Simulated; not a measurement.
Total energies of the cluster SiC4 (the lowest singlet isomer of a short search) from the program at PBE-D4/def2-TZVP, gas phase (1 Eh = 27.2114 eV = 2625.5 kJ/mol). The reference geometry is relaxed at r2SCAN-D4/def2-SVP.

```xyz
5

Si   -1.598    2.180   -1.097
C    -0.663    0.904   -0.452
C     0.041   -0.055    0.030
C     0.757   -1.031    0.519
C     1.463   -1.998    1.000
```

```json
{"state": "charge 0 singlet", "geometry": "reference", "energy (Eh)": "-441.41199"}
{"state": "charge 1 doublet", "geometry": "reference", "energy (Eh)": "-441.06114"}
{"state": "charge 0 triplet", "geometry": "relaxed at r2SCAN-D4/def2-SVP", "energy (Eh)": "-441.34070"}
{"state": "charge 0 quintet", "geometry": "relaxed at r2SCAN-D4/def2-SVP", "energy (Eh)": "-441.26857"}
{"state": "free Si atom (triplet)", "geometry": "–", "energy (Eh)": "-289.22285"}
{"state": "free C atom (triplet)", "geometry": "–", "energy (Eh)": "-37.79597"}
```

Q: Work out the vertical ionisation energy to the doublet.

A: E(charge 1 doublet) − E(charge 0 singlet) = -441.06114 − (-441.41199) = 0.35085 Eh = 9.55 eV. For comparison, −ε of the highest occupied level is 6.67 eV at this level, 2.88 eV less.

Q: Which of the charge 0 states is lowest, and how far above it are the others?

A: The singlet. triplet: -441.34070 − (-441.41199) = 0.07129 Eh = 187.2 kJ/mol; quintet: -441.26857 − (-441.41199) = 0.14342 Eh = 376.5 kJ/mol.

Q: What is the binding energy per atom against free atoms?

A: Atoms: 1 × (-289.22285) + 4 × (-37.79597) = -440.40673 Eh. Binding: -440.40673 − (-441.41199) = 1.00526 Eh = 27.35 eV, or 5.47 eV for each of 5 atoms (no zero-point energy, no counterpoise term).

The structure comes from a short search, and lower isomers may exist.

Cost: 4 timed runs behind this (PBE-D4/def2-TZVP single point; inputs of 5 atoms) took 0.6 to 12 s of wall time each, on 4 threads of Intel Xeon 6975P-C. Launch command: `dft run in.yaml --threads 4 --pin off --events-out ev --progress --plain --max-ram 4787MiB`. The hosts were shared, and the program was a development build.
